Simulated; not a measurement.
Born–Oppenheimer molecular dynamics of C3H8BN (13 atoms, charge 0, multiplicity 1). It starts from a relaxed structure.

All numbers below come from an electronic-structure code, RKS B3LYP-D4/STO-3G.

| Property | Result |
| --- | --- |
| ensemble | NVT, Nosé–Hoover chain |
| time step | 0.25 fs |
| steps asked | 250 |
| set temperature | 1000 K |
| thermostat | time constant 100 fs, chain length 3 (defaults) |
| masses | H 10 u |
| seed | 166510 |

Frames 1.25 fs apart, positions in Å.

Velocities at 20.0 fs (Å/ps):

```
C 5.71 5.26 13.40
C -5.74 0.17 -2.54
C -10.07 -7.91 -2.25
B -0.97 -1.16 -1.40
N 4.39 -1.73 1.12
H -9.21 -2.70 -4.43
H 6.10 -0.43 -10.28
H -0.57 9.21 -2.30
H 1.14 1.74 5.64
H 12.44 0.07 1.12
H -4.22 -2.37 4.63
H -2.62 -5.15 -3.54
H 3.96 6.29 -1.24
```

```xyz
13
Properties=species:S:1:pos:R:3 time_fs=20.0 energy_less_start_eV=0.778 T=460
C -1.145 1.456 0.532
C -0.260 0.472 0.169
C 0.997 0.228 1.131
B -0.526 -0.490 -1.040
N 0.373 -1.483 -1.481
H -2.109 1.444 0.151
H -1.081 2.072 1.472
H 0.884 -0.859 1.470
H 0.933 0.897 1.993
H 1.856 0.358 0.495
H -1.529 -0.429 -1.548
H 1.168 -1.771 -0.849
H 0.435 -1.954 -2.439
13
Properties=species:S:1:pos:R:3 time_fs=21.2 energy_less_start_eV=0.638 T=559
C -1.137 1.462 0.550
C -0.267 0.473 0.167
C 0.983 0.217 1.128
B -0.526 -0.491 -1.042
N 0.379 -1.485 -1.480
H -2.122 1.441 0.144
H -1.073 2.071 1.459
H 0.884 -0.846 1.467
H 0.935 0.900 2.000
H 1.873 0.359 0.497
H -1.535 -0.432 -1.544
H 1.165 -1.777 -0.854
H 0.439 -1.945 -2.439
13
Properties=species:S:1:pos:R:3 time_fs=22.5 energy_less_start_eV=0.621 T=573
C -1.127 1.465 0.568
C -0.274 0.474 0.168
C 0.966 0.206 1.123
B -0.526 -0.494 -1.043
N 0.385 -1.487 -1.478
H -2.137 1.439 0.136
H -1.064 2.071 1.445
H 0.885 -0.833 1.464
H 0.937 0.901 2.007
H 1.890 0.358 0.499
H -1.543 -0.434 -1.541
H 1.162 -1.783 -0.860
H 0.443 -1.937 -2.438
13
Properties=species:S:1:pos:R:3 time_fs=23.8 energy_less_start_eV=0.717 T=507
C -1.119 1.465 0.584
C -0.279 0.475 0.172
C 0.950 0.197 1.116
B -0.524 -0.497 -1.044
N 0.390 -1.488 -1.476
H -2.152 1.438 0.127
H -1.054 2.071 1.433
H 0.886 -0.820 1.461
H 0.940 0.902 2.012
H 1.907 0.358 0.503
H -1.552 -0.435 -1.539
H 1.160 -1.788 -0.866
H 0.446 -1.928 -2.435
13
Properties=species:S:1:pos:R:3 time_fs=25.0 energy_less_start_eV=0.852 T=413
C -1.114 1.461 0.595
C -0.284 0.476 0.178
C 0.934 0.191 1.107
B -0.521 -0.501 -1.044
N 0.395 -1.488 -1.475
H -2.165 1.438 0.117
H -1.043 2.074 1.425
H 0.887 -0.808 1.459
H 0.943 0.902 2.015
H 1.922 0.357 0.509
H -1.563 -0.436 -1.540
H 1.159 -1.794 -0.872
H 0.448 -1.919 -2.431
13
Properties=species:S:1:pos:R:3 time_fs=26.2 energy_less_start_eV=0.940 T=353
C -1.113 1.453 0.602
C -0.287 0.477 0.186
C 0.920 0.190 1.098
B -0.519 -0.505 -1.044
N 0.399 -1.488 -1.474
H -2.176 1.439 0.109
H -1.030 2.079 1.419
H 0.889 -0.799 1.458
H 0.946 0.900 2.017
H 1.935 0.355 0.517
H -1.573 -0.436 -1.541
H 1.161 -1.799 -0.877
H 0.449 -1.910 -2.425
13
Properties=species:S:1:pos:R:3 time_fs=27.5 energy_less_start_eV=0.934 T=358
C -1.117 1.442 0.603
C -0.289 0.476 0.195
C 0.910 0.193 1.088
B -0.517 -0.509 -1.044
N 0.401 -1.486 -1.473
H -2.183 1.441 0.102
H -1.017 2.086 1.418
H 0.890 -0.793 1.457
H 0.949 0.896 2.016
H 1.944 0.352 0.526
H -1.584 -0.436 -1.544
H 1.164 -1.805 -0.882
H 0.449 -1.902 -2.420
13
Properties=species:S:1:pos:R:3 time_fs=28.8 energy_less_start_eV=0.844 T=423
C -1.127 1.428 0.600
C -0.290 0.473 0.205
C 0.905 0.202 1.078
B -0.516 -0.513 -1.043
N 0.403 -1.482 -1.472
H -2.187 1.445 0.096
H -1.003 2.096 1.419
H 0.892 -0.791 1.458
H 0.952 0.890 2.012
H 1.951 0.349 0.538
H -1.594 -0.436 -1.548
H 1.169 -1.810 -0.886
H 0.449 -1.894 -2.414
13
Properties=species:S:1:pos:R:3 time_fs=30.0 energy_less_start_eV=0.716 T=514
C -1.141 1.414 0.593
C -0.290 0.468 0.214
C 0.904 0.214 1.069
B -0.517 -0.516 -1.041
N 0.403 -1.478 -1.470
H -2.187 1.449 0.091
H -0.988 2.107 1.423
H 0.894 -0.791 1.459
H 0.954 0.882 2.006
H 1.954 0.345 0.551
H -1.603 -0.436 -1.552
H 1.176 -1.816 -0.889
H 0.448 -1.887 -2.409
13
Properties=species:S:1:pos:R:3 time_fs=31.2 energy_less_start_eV=0.605 T=594
C -1.161 1.400 0.585
C -0.290 0.461 0.221
C 0.909 0.229 1.061
B -0.520 -0.518 -1.039
N 0.404 -1.472 -1.468
H -2.184 1.454 0.087
H -0.972 2.118 1.427
H 0.895 -0.793 1.461
H 0.956 0.874 1.997
H 1.953 0.341 0.565
H -1.610 -0.435 -1.557
H 1.185 -1.821 -0.892
H 0.446 -1.880 -2.404
13
Properties=species:S:1:pos:R:3 time_fs=32.5 energy_less_start_eV=0.555 T=632
C -1.183 1.387 0.577
C -0.290 0.452 0.227
C 0.919 0.245 1.057
B -0.526 -0.519 -1.036
N 0.403 -1.466 -1.465
H -2.179 1.459 0.085
H -0.957 2.128 1.429
H 0.897 -0.796 1.462
H 0.958 0.864 1.987
H 1.950 0.336 0.579
H -1.615 -0.434 -1.562
H 1.194 -1.826 -0.894
H 0.443 -1.875 -2.401
13
Properties=species:S:1:pos:R:3 time_fs=33.8 energy_less_start_eV=0.591 T=610
C -1.206 1.375 0.569
C -0.291 0.441 0.230
C 0.932 0.260 1.055
B -0.533 -0.519 -1.032
N 0.404 -1.460 -1.462
H -2.173 1.465 0.082
H -0.943 2.137 1.431
H 0.898 -0.798 1.464
H 0.960 0.855 1.975
H 1.944 0.332 0.594
H -1.619 -0.433 -1.567
H 1.204 -1.830 -0.896
H 0.440 -1.871 -2.399
```

Of the whole run (62 fs, mean temperature of the second half 524 K): The conserved energy stayed within 0.067 meV per atom of its start (net change 0.031 meV per atom), so the integration is sound. The mean temperature of the second half is 48 % below the set value. A run of 0.062 ps of so small a system gives no equilibrium averages. Limits of this set-up: minimal basis.

Time of the run: 11 min on 1 thread of Arm Neoverse N1, with other jobs on the host, peak memory 0.098 GiB.
